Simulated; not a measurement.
C9H16⁻, a cluster cut from hexagonal diamond, relaxed as a doublet with UKS PBE-D4/def2-SVP, starting from the PBE-D4/def2-SVP geometry of the neutral singlet. Force threshold 0.03 eV/Å.

The highest occupied level of the relaxed charge -1 doublet lies above zero (up to 4.04 eV). By energy differences it is unbound by 2.08 eV (each at its own geometry, against the charge 0 singlet, at PBE0-D4/def2-TZVP) and held by the finite basis.

Start:

```tsv
atom	x (Å)	y (Å)	z (Å)
C1	-0.261	1.394	-0.485
C2	0.851	0.461	-1.003
C3	1.272	0.483	1.545
C4	1.773	0.006	0.174
C5	0.193	-0.734	-1.725
C6	-1.109	0.637	0.556
C7	-0.220	0.184	1.759
C8	-1.795	-0.556	-0.144
C9	-0.782	-1.496	-0.815
H10	0.170	2.318	-0.048
H11	-0.904	1.722	-1.330
H12	1.465	1.013	-1.746
H13	1.444	1.577	1.639
H14	1.874	0.019	2.355
H15	2.808	0.374	0.013
H16	1.852	-1.104	0.180
H17	-0.355	-0.353	-2.615
H18	0.974	-1.424	-2.112
H19	-1.904	1.314	0.933
H20	-0.562	0.675	2.693
H21	-0.352	-0.906	1.932
H22	-2.496	-0.161	-0.913
H23	-2.417	-1.120	0.584
H24	-0.209	-2.041	-0.033
H25	-1.312	-2.283	-1.392
```

(1) Estimate the energy that the relaxation releases and the steps that it takes.

(2) Does the start keep its bonding and symmetry?

(3) Predict the relaxed structure.

Results:

(1) 0.09 eV, in 4 steps; 13 s on 2 threads of AMD EPYC 7R13 on a shared host and a share (18 GiB) of an NVIDIA H100 80GB HBM3. No frequencies were taken in this run, so the end may be a saddle point.

(2) By distances, no bond broke or formed. The bond that changes most is C4–H15, from 1.11 to 1.13 Å (atoms count from 1). Point group Cs at the start, Cs at the end, both within 0.05 Å.

(3) 
```xyz
25

C    -0.2629    1.3739   -0.4853
C     0.8477    0.4474   -0.9963
C     1.2739    0.4313    1.5533
C     1.7938    0.0336    0.1645
C     0.2019   -0.7507   -1.7099
C    -1.1029    0.6221    0.5549
C    -0.2301    0.2148    1.7739
C    -1.7841   -0.5728   -0.1305
C    -0.8048   -1.5148   -0.8414
H     0.1683    2.3143   -0.0491
H    -0.9154    1.6948   -1.3419
H     1.4681    1.0146   -1.7580
H     1.4905    1.5212    1.7030
H     1.8589   -0.0972    2.3484
H     2.7996    0.5327    0.0067
H     1.9847   -1.0621    0.1232
H    -0.3338   -0.3666   -2.6171
H     0.9926   -1.4499   -2.0906
H    -1.9155    1.3176    0.9328
H    -0.5490    0.8326    2.6696
H    -0.4316   -0.8457    2.0447
H    -2.5042   -0.1722   -0.8911
H    -2.4028   -1.1458    0.6096
H    -0.2605   -2.1265   -0.0881
H    -1.3824   -2.2466   -1.4853
```
Bond lengths: 10 × C–C 1.53 to 1.55 Å; 16 × C–H 1.11 to 1.13 Å.
